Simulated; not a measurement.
Species: Sb IV. Configuration: [Kr] 4d8 5s2 6s2 (not the ground configuration).

Calculated with a radial shooting solver on a logarithmic mesh with Libxc functionals: scalar-relativistic Kohn-Sham, exchange-only PBE, spin-unpolarised, spherical densities, point nucleus.

Energy parts (eV):
part                   energy
total             -176139.742
kinetic            184307.692
electron-nucleus  -423577.939
Hartree             67630.434
exchange            -4499.929

Orbitals (lengths in bohr, moments of r in powers of bohr):
orbital  occ.  eigenvalue (eV)     <r^2>
1s          2        -30364.38  0.001094
2s          2        -4669.498   0.01773
2p          6        -4197.987   0.01401
3s          2        -960.4376    0.1248
3p          6        -806.7793    0.1253
3d         10        -572.4790    0.1104
4s          2        -201.9874    0.6905
4p          6        -154.2327    0.7974
4d          8         -83.9917     1.096
5s          2         -50.1088     3.830
6s          2         -19.8101     16.22

The highest occupied level is 6s at -19.810 eV. The density falls to 0.001 e/bohr^3 at r = 5.12 bohr.

Run time: the run behind this took 0.15 s of wall time on one thread (processor not recorded).
